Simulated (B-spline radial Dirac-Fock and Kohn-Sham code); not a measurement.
M4 emission of Bk²⁺

System: Bk²⁺, 1s2 2s2 2p6 3s2 3p6 3d10 4s2 4p6 4d10 4f14 5s2 5p6 5d10 5f9 6s2 6p6, inside a Watson sphere of charge -2 and radius 2.7 Å (a model of the Madelung potential; inside it an electron's potential energy is raised by 10.7 eV).

Calculated with an atomic code on a B-spline grid, using independent-particle rates on relativistic LDA orbitals of the hole state (multipoles up to L = 3, Coulomb Auger matrix elements, transition energies from Dirac-Fock).

| line | multipole | energy (eV) | rate (s⁻¹) | share (%) |
| --- | --- | --- | --- | --- |
| Mζ2 | E1 | 2786.9 | 1.54e+13 | 3.90 |
| M4-N3 | E1 | 3100.7 | 1.25e+12 | 0.317 |
| Mβ | E1 | 3842.5 | 3.50e+14 | 88.7 |
| M4-O2 | E1 | 4027.2 | 3.72e+12 | 0.941 |
| M4-O3 | E1 | 4104.7 | 3.04e+11 | 0.0771 |
| M4-P2 | E1 | 4321.9 | 6.31e+11 | 0.160 |
| M4-O6 | E1 | 4352.2 | 2.33e+13 | 5.89 |

The listed lines hold 100.0 % of the radiative rate. The radiative width is 0.260 eV in the length form and 0.262 eV in the velocity form; the two differ because the transition energies are not eigenvalue differences of the potential that gave the orbitals.
